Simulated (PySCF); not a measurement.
CHN, triplet, geometry from GFN2-xTB (a higher spin typed on purpose: for a closed-shell molecule this is an excited state); R2SCAN/def2-SVP (PySCF).

PySCF was given this input:
```python
from pyscf import gto, scf, dft

mol = gto.Mole()
mol.atom = '''
    C     0.668656    0.149336   -0.275165
    N    -0.398264   -0.092347    0.284521
    H    -1.224084   -0.249586   -0.340656
'''
mol.basis = 'def2-svp'
mol.charge = 0
mol.spin = 2
mol.verbose = 4
mol.build()

mf = dft.UKS(mol)
mf.xc = 'r2scan'
mf.kernel()
mf.analyze()
```

**Question.** Predict the main parts of the log of this PySCF run.

**Answer.** 
```
PySCF version 2.14.0

[INPUT] verbose = 4
[INPUT] num. atoms = 3
[INPUT] num. electrons = 14
[INPUT] charge = 0
[INPUT] spin (= nelec alpha-beta = 2S) = 2
[INPUT] symmetry False subgroup None
[INPUT] Mole.unit = angstrom
[INPUT] Symbol           X                Y                Z      unit          X                Y                Z       unit  Magmom
[...]
nuclear repulsion = 23.2632346981185
number of shells = 15
number of NR pGTOs = 55
number of NR cGTOs = 33
basis = def2-svp
ecp = {}

******** <class 'pyscf.dft.uks.UKS'> ********
method = UKS
initial guess = minao
damping factor = 0
level_shift factor = 0
DIIS = <class 'pyscf.scf.diis.CDIIS'>
diis_start_cycle = 1
diis_space = 8
diis_damp = 0
SCF conv_tol = 1e-09
SCF conv_tol_grad = None
SCF max_cycles = 50
direct_scf = True
direct_scf_tol = 1e-13
number electrons alpha = 8  beta = 6
XC library pyscf.dft.libxc version 7.1.2
    S. Lehtola, C. Steigemann, M. J. T. Oliveira, and M. A. L. Marques,  SoftwareX 7, 1–5 (2018)
XC functionals = r2scan
    J. W. Furness, A. D. Kaplan, J. Ning, J. P. Perdew, and J. Sun,  J. Phys. Chem. Lett. 11, 8208–8215 (2020)
    J. W. Furness, A. D. Kaplan, J. Ning, J. P. Perdew, and J. Sun,  J. Phys. Chem. Lett. 11, 9248–9248 (2020)
    J. W. Furness, A. D. Kaplan, J. Ning, J. P. Perdew, and J. Sun,  J. Phys. Chem. Lett. 11, 8208–8215 (2020)
    J. W. Furness, A. D. Kaplan, J. Ning, J. P. Perdew, and J. Sun,  J. Phys. Chem. Lett. 11, 9248–9248 (2020)
radial grids:
    Treutler-Ahlrichs [JCP 102, 346 (1995); DOI:10.1063/1.469408] (M4) radial grids

becke partition: Becke, JCP 88, 2547 (1988); DOI:10.1063/1.454033
pruning grids: <function nwchem_prune>
grids dens level: 3
symmetrized grids: False
atomic radii adjust function: <function treutler_atomic_radii_adjust>
small_rho_cutoff = 0
Set gradient conv threshold to 3.16228e-05
tot grids = 37832
init E= -93.2875763618646

cycle= 1 E= -93.0875739253938  delta_E=  0.2  |g|= 0.222  |ddm|= 1.51

cycle= 2 E= -92.9048175828034  delta_E= 0.183  |g|= 0.631  |ddm|= 0.655

cycle= 3 E= -93.110072520136  delta_E= -0.205  |g|= 0.0873  |ddm|= 0.562

cycle= 4 E= -93.1142703378796  delta_E= -0.0042  |g|= 0.0237  |ddm|= 0.102

cycle= 5 E= -93.1147139040349  delta_E= -0.000444  |g|= 0.00792  |ddm|= 0.0348

cycle= 6 E= -93.1148311591825  delta_E= -0.000117  |g|= 0.00413  |ddm|= 0.0189

cycle= 7 E= -93.1148828002468  delta_E= -5.16e-05  |g|= 0.00135  |ddm|= 0.0165

cycle= 8 E= -93.1148896079469  delta_E= -6.81e-06  |g|= 0.000465  |ddm|= 0.00769

cycle= 9 E= -93.1148897816607  delta_E= -1.74e-07  |g|= 0.000169  |ddm|= 0.000823

cycle= 10 E= -93.1148898013109  delta_E= -1.97e-08  |g|= 3.63e-05  |ddm|= 0.000238

cycle= 11 E= -93.1148898022192  delta_E= -9.08e-10  |g|= 8.03e-06  |ddm|= 5.82e-05

Extra cycle  E= -93.1148898021483  delta_E= 7.08e-11  |g|= 1.49e-05  |ddm|= 2.14e-05
converged SCF energy = -93.1148898021483  <S^2> = 2.0287491  2S+1 = 3.0191052
**** SCF Summaries ****
Total Energy =                         -93.114889802148326
Nuclear Repulsion Energy =              23.263234698118460
One-electron Energy =                 -171.149325545596270
Two-electron Energy =                   54.771201045329491
Two-electron Coulomb Energy =           67.302224451228525
DFT Exchange-Correlation Energy =      -12.531023405899035
**** MO energy ****
                             alpha | beta                alpha | beta
[...]
To work with the spin densities directly, `use mulliken_meta_spin()` only printing them here.

 ** Mulliken spin pop alpha/beta on meta-lowdin orthogonal AOs **
 ** Mulliken Spin Density (per AO)  **
spin_pop of  0 C 1s       -0.00002
spin_pop of  0 C 2s        0.40601
spin_pop of  0 C 3s        0.00480
spin_pop of  0 C 2px       0.55306
spin_pop of  0 C 2py       0.16581
spin_pop of  0 C 2pz       0.65604
spin_pop of  0 C 3px       0.00269
spin_pop of  0 C 3py       0.00013
spin_pop of  0 C 3pz       0.00286
spin_pop of  0 C 3dxy     -0.00081
spin_pop of  0 C 3dyz     -0.00011
spin_pop of  0 C 3dz^2    -0.00027
spin_pop of  0 C 3dxz     -0.00043
spin_pop of  0 C 3dx2-y2    0.00023
spin_pop of  1 N 1s       -0.00000
spin_pop of  1 N 2s        0.03417
spin_pop of  1 N 3s        0.00597
spin_pop of  1 N 2px       0.00336
spin_pop of  1 N 2py      -0.13926
spin_pop of  1 N 2pz       0.18500
spin_pop of  1 N 3px       0.00189
spin_pop of  1 N 3py      -0.00023
spin_pop of  1 N 3pz       0.00285
spin_pop of  1 N 3dxy      0.00011
spin_pop of  1 N 3dyz     -0.00026
spin_pop of  1 N 3dz^2    -0.00037
spin_pop of  1 N 3dxz      0.00028
spin_pop of  1 N 3dx2-y2    0.00056
spin_pop of  2 H 1s        0.11552
spin_pop of  2 H 2s        0.00085
spin_pop of  2 H 2px      -0.00015
spin_pop of  2 H 2py      -0.00010
spin_pop of  2 H 2pz      -0.00013
 ** Mulliken Spin Density (per atom)  **
spin density of  0 C =      1.78997
spin density of  1 N =      0.09405
spin density of  2 H =      0.11598
 ** Mulliken pop alpha/beta on meta-lowdin orthogonal AOs **
 ** Mulliken pop       alpha | beta **
[...]
In total             8.00000 | 6.00000
 ** Mulliken atomic charges   ( Nelec_alpha | Nelec_beta ) **
charge of  0C =      0.04682  (     3.87158      2.08161 )
charge of  1N =     -0.25664  (     3.67535      3.58130 )
charge of  2H =      0.20983  (     0.45308      0.33710 )
Dipole moment(X, Y, Z, Debye): -0.25844, -0.02573, -1.02932
```
